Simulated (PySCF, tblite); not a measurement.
Isomers of C6H13OP, one GFN2-xTB conformer each. Single-point energies are computed at PBE0/pcSseg-1 (PySCF, gas phase, no added dispersion term), electronic only.

| SMILES | GFN2-xTB relative energy (kJ/mol) |
| --- | --- |
| CCCC/P=C/OC | 101.2 |
| CCP1CCOCC1 | 0.0 |
| C=CP(C)CCOC | 133.7 |

Conformers: `[CH3:1][CH2:2][CH2:3][CH2:4]/[P:5]=[CH:6]/[O:7][CH3:8]` with C1–C2–C3–C4 179°, C2–C3–C4–P5 179°, C3–C4–P5–C6 80°, P5–C6–O7–C8 180°; `[CH3:1][CH2:2][P:3]1[CH2:4][CH2:5][O:6][CH2:7][CH2:8]1` with C1–C2–P3–C4 173°, C2–P3–C4–C5 -156°, P3–C4–C5–O6 65°, C4–C5–O6–C7 -66°, C5–O6–C7–C8 66°; `[CH2:1]=[CH:2][P:3]([CH3:4])[CH2:5][CH2:6][O:7][CH3:8]` with C1–C2–P3–C4 164°, C2–P3–C5–C6 -165°, P3–C5–C6–O7 -38°, C5–C6–O7–C8 172°.

Problem. What does PBE0/pcSseg-1 give for the same structures?

Solution. 
```json
{"SMILES": "CCP1CCOCC1", "PBE0/pcSseg-1 E (Eh)": "-652.48360", "PBE0/pcSseg-1 (kJ/mol)": "0.0", "GFN2-xTB (kJ/mol)": "0.0", "point group": "C1"}
{"SMILES": "CCCC/P=C/OC", "PBE0/pcSseg-1 E (Eh)": "-652.44335", "PBE0/pcSseg-1 (kJ/mol)": "105.7", "GFN2-xTB (kJ/mol)": "101.2", "point group": "C1"}
{"SMILES": "C=CP(C)CCOC", "PBE0/pcSseg-1 E (Eh)": "-652.43887", "PBE0/pcSseg-1 (kJ/mol)": "117.4", "GFN2-xTB (kJ/mol)": "133.7", "point group": "C1"}
```

Both levels put the same isomer lowest; measured from each level's own lowest isomer, the values differ by up to 16.3 kJ/mol (C=CP(C)CCOC: 133.7 against 117.4). As drawn, the highest has a C=C bond outside aromatic rings, which the lowest lacks.

Problem. Which frontier levels, dipoles and rotational constants go with these structures?

Solution. 
```
     SMILES  HOMO (eV, PBE0/pcSseg-1)  LUMO (eV)  dipole (D)       A, B, C (MHz)
 CCP1CCOCC1                     -6.65       0.95        1.12   3483, 1110, 935.7
CCCC/P=C/OC                     -6.12      -0.97        3.07  3135, 621.6, 545.9
C=CP(C)CCOC                     -6.06       0.05        1.82  3317, 945.5, 820.2
```

Problem. What happens when harmonic zero-point energies from GFN2-xTB frequencies are added?

Solution. 
```json
{"SMILES": "CCP1CCOCC1", "ZPE (kJ/mol)": "472.4", "electronic (kJ/mol)": "0.0", "with ZPE (kJ/mol)": "0.0"}
{"SMILES": "CCCC/P=C/OC", "ZPE (kJ/mol)": "468.2", "electronic (kJ/mol)": "105.7", "with ZPE (kJ/mol)": "101.5"}
{"SMILES": "C=CP(C)CCOC", "ZPE (kJ/mol)": "459.0", "electronic (kJ/mol)": "117.4", "with ZPE (kJ/mol)": "104.0"}
```

The zero-point energies span 13.4 kJ/mol. The order is unchanged.

Wall time of the runs with 21 atoms in the input, where recorded: PBE0/pcSseg-1 NMR shielding in PySCF (3 runs), 37 to 43 s each. They ran on one thread of Arm Neoverse V1 (where recorded). The times give a sense of scale. Some hosts were shared, so the times are rough.
